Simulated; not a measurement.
Consider the formal exchange of groups at the Si–N bond: `C[Si](N)(F)Cl` + `CC(O)C#N` → `C[Si](F)(Cl)C#N` + `CC(N)O`.

Gas-phase electronic energies from the program, PBE0-D4/def2-TZVP geometries. CCSD(T)/CBS adds triple-zeta CCSD(T) − MP2 to the extrapolated MP2 energy (def2 sets, frozen cores). DFT in def2-TZVPP. One conformer a species, not always the lowest.

CCSD(T)/CBS gives +14.7 kcal/mol.

(1) Another level gave +12.7 kcal/mol. Which?
A. HF/def2-TZVPP
B. r2SCAN-D4/def2-TZVPP
C. RPA@PBE/def2-TZVPP
D. PBE/def2-TZVPP

Largest T1 diagnostic among the species: 0.012.

Results:

(1) C. RPA@PBE/def2-TZVPP 12.7, r2SCAN-D4 15.4, PBE 14.4, HF/def2-TZVPP 16.5 kcal/mol.

From BLYP to BHLYP (50 % exact exchange), in def2-TZVPP and without D4, ΔE moves by +2.0 kcal/mol. Leaving LDA and LC-ωPBE aside and taking each functional with its dispersion term where it has one, the values, not all of them listed here, spread over 2.2 kcal/mol, from revPBE-D4 to BHLYP-D4. LDA lies +1.5 kcal/mol from PBE without D4. In def2-TZVPP, CCSD(T) changes the Hartree–Fock value by −2.2 kcal/mol (the triples alone add −0.5 kcal/mol) and MP2 changes it by −1.7 kcal/mol.

CCSD(T)/CBS has its own doubt, a few kJ/mol and more with outer-core shells, so smaller differences from it don't rank the levels.

Wall-clock times of runs on species here: PBE0-D4/def2-TZVP vibrational analysis (4 runs), 1.8 to 3.4 min each. They ran on 2 to 4 threads of various AMD EPYC and Arm Neoverse processors (where recorded), plus one NVIDIA H100 GPU for one of the runs. Some shared hosts and GPUs; development build.
